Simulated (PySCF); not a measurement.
## Radial density of Rn (radon, neutral)

MN15, [Rn], closed-shell 1S. Calculation: PySCF 2.14, in cc-pVTZ-PP with ECP60MDF (5s4p3d1f, 39 functions); a scalar-relativistic core potential. This is the valence pseudo-density: the core potential removes the inner electrons and smooths the orbitals near the nucleus.

```csv
r (bohr),4πr²ρ (e/bohr)
0.00274,1.481e-05
0.00461,4.050e-05
0.00776,0.0001046
0.0131,0.0002355
0.0220,0.0004196
0.0369,0.0006114
0.0621,0.0007272
0.104,0.001961
0.176,0.01727
0.296,0.3261
0.497,7.449
0.836,25.08
1.41,9.777
2.37,3.904
3.98,0.5722
6.69,0.01079
```

Energies and moments cover only the electrons outside the core potential. Spin-orbit coupling, which splits the p, d and f shells strongly at this Z, is absent.

Timing: the PySCF run behind this took 1.4 s of wall time on one thread of Arm Neoverse V2. The host was shared with other jobs, which can slow a run. Work shared with other runs, such as the integrals, isn't counted.
